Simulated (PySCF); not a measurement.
# Dipole moment and polarisability of `N#CCC(=O)C(F)(F)F`

Compound: C4H2F3NO.
Structure used (GFN2-xTB), in Å, numbered top down from 1:
```xyz
11
C4H2F3NO angstrom
N     -2.3540    0.8648   -1.0391
C     -1.6953    0.1634   -0.4277
C     -0.8787   -0.7323    0.3639
C      0.3952   -0.0551    0.8056
O      0.7433    0.1070    1.9335
C      1.2680    0.4575   -0.3828
F      0.8482    1.6579   -0.7954
F      1.2026   -0.3726   -1.4351
F      2.5484    0.5666   -0.0393
H     -1.4409   -1.0524    1.2454
H     -0.6314   -1.6021   -0.2550
```

Level: PBE0/def2-SVPD (PySCF), static field, nuclei fixed, core orbitals frozen in the response. The polarisability tensor in these axes (au):

```
x   58.85 -1.72  7.24
y   -1.72 48.75 -4.26
z    7.24 -4.26 56.82
```

Problem. Diagonalise the tensor; give its mean and Δα, where Δα² is half the sum of the squared differences of the eigenvalues.

Solution. Principal values 46.70, 51.60 and 66.13 au; mean 54.81 au = 8.12 Å³ = 9.04 × 10⁻⁴⁰ C²·m²/J; Δα = 17.51 au (32 % of the mean).

Problem. What is the dipole moment, and where does it point?

Solution. (0.12, -3.18, 0.98) D, 3.33 D in size, pointing from the negative to the positive side. Measured along this direction, the outermost atoms are F7 at the negative end and H11 and H10 at the positive end.

Problem. What are the principal values of the traceless quadrupole moment, Θ = ½Σq(3rr − r²1), about the centre of nuclear charge?

Solution. -15.63, 2.46, 13.17 D·Å. The values depend on the origin, since the dipole doesn't vanish. The electronic extent ⟨r²⟩ about the same centre is 1022 bohr², a root-mean-square distance of 2.05 Å for the 68 electrons.

Problem. Find the Langevin capture rate constant for H3O+ (19.018 u) meeting this molecule (137.009 u), k = 2.342 × 10⁻⁹ cm³/s × √(α in Å³ / reduced mass in u).

Solution. The reduced mass is 16.70 u, so k = 1.63 × 10⁻⁹ cm³/s. The formula leaves out the permanent dipole, which adds to the capture rate.

Problem. Directions of the eigenvectors, and the extent of the frame along each?

Solution. Largest value along (0.71, -0.23, 0.66), where the nuclei span 4.35 Å; middle along (0.68, 0.45, -0.58), 4.19 Å; least along (-0.16, 0.86, 0.48), 2.30 Å. The response follows the extents in order.

Isolated species at its GFN2-xTB geometry (one conformer only).

These values come from a run that also computed excited states. Hardware: Arm Neoverse V1, one thread (shared host). Cost: 42 s (grids of density and orbitals included), 0.84 GiB resident at most.
